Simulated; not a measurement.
Consider the ligand exchange at a Ga–N bond: `C[O][Ga]([NH2])[NH2]` + H–F → `C[O][Ga]([NH2])[F]` + NH₃.

Isolated molecules relaxed with PBE0-D4/def2-TZVP; ΔE leaves out vibrations. CCSD(T)/CBS is the MP2 limit (def2-TZVPP, def2-QZVPP) plus CCSD(T) − MP2 in def2-TZVPP, frozen cores. This one scheme is used for every species. DFT in def2-TZVPP. For Ga outer-core shells are correlated without core-valence functions, which leaves a few kJ/mol of doubt a bond. Scalar relativity is left out up to krypton. Each species was taken in one conformer, which may not be the lowest.

`C[O][Ga]([NH2])[NH2]`:

Cartesian coordinates in Å:
```
C 0.762 1.802 -0.767
O -0.227 1.294 0.086
Ga -0.412 -0.458 0.381
N 0.647 -1.625 -0.525
N -1.678 -0.923 1.593
H 0.612 2.881 -0.877
H 1.775 1.648 -0.371
H 0.724 1.360 -1.773
H 0.742 -2.583 -0.232
H 1.486 -1.303 -0.978
H -2.062 -1.853 1.610
H -2.371 -0.241 1.853
```

H–F:

Z-matrix (Å, degrees):
```
F
H 1 0.920
```

`C[O][Ga]([NH2])[F]`:

Cartesian coordinates in Å:
```
C -0.309 0.161 -1.948
O -0.067 -0.581 -0.772
Ga 0.093 0.170 0.816
N 0.291 -0.745 2.350
F -0.052 1.918 0.869
H 0.496 -0.023 -2.667
H -0.371 1.240 -1.771
H -1.251 -0.166 -2.399
H 0.586 -1.706 2.337
H 0.585 -0.268 3.186
```

NH₃:

```xyz
4

N    -0.155   -0.022   -0.234
H     0.137   -0.929    0.108
H     0.685    0.523   -0.388
H    -0.667    0.428    0.514
```

CCSD(T)/CBS gives -49.1 kJ/mol.

**Question.** Another level gave -71.8 kJ/mol. Which?
A. PBE/def2-TZVPP
B. MP2/def2-TZVPP
C. PBE-D4/def2-TZVPP
D. HF/def2-TZVPP

**Answer.** D. HF/def2-TZVPP -71.8, MP2/def2-TZVPP -53.6, PBE -62.7, PBE-D4 -58.5 kJ/mol.

Largest T1 diagnostic among the species: 0.013.

In def2-TZVPP, CCSD(T) changes the Hartree–Fock value by +15.9 kJ/mol (the triples alone add +1.3 kJ/mol) and MP2 changes it by +18.2 kJ/mol. The D4 term adds +6.7 kJ/mol with B3LYP and +3.7 kJ/mol with PBE0; it sums over pairs of atoms, weighted by their polarisabilities, and B3LYP, whose exchange is more repulsive, gets the larger term. From PBE to PBE0 (25 % exact exchange), in def2-TZVPP and without D4, ΔE moves by +3.3 kJ/mol.

B3LYP here is the variant with VWN-RPA as its local correlation; programs differ in this.

CCSD(T)/CBS has its own doubt, a few kJ/mol and more with outer-core shells, so smaller differences from it don't rank the levels.

Wall-clock times of runs on species here (2 to 12 atoms): PBE0-D4/def2-TZVPP single point (4 runs), 0.15 to 12 s each on 2 to 4 threads; CCSD(T)/def2-TZVPP single point (4 runs), 0.25 s to 7.4 min each on 2 to 4 threads, plus one NVIDIA H100 GPU for one of the runs; PBE0-D4/def2-TZVP vibrational analysis (3 runs), 1.2 s to 8.5 min each on 2 to 4 threads; MP2/def2-QZVPP single point (2 runs), 7.5 to 75 s each on 2 to 4 threads, plus one NVIDIA H100 GPU for one of the runs. They ran on AMD EPYC 7R13 or Intel Xeon at 2.5 GHz (where recorded). Some hosts and some GPUs were shared, and the program was a development build.
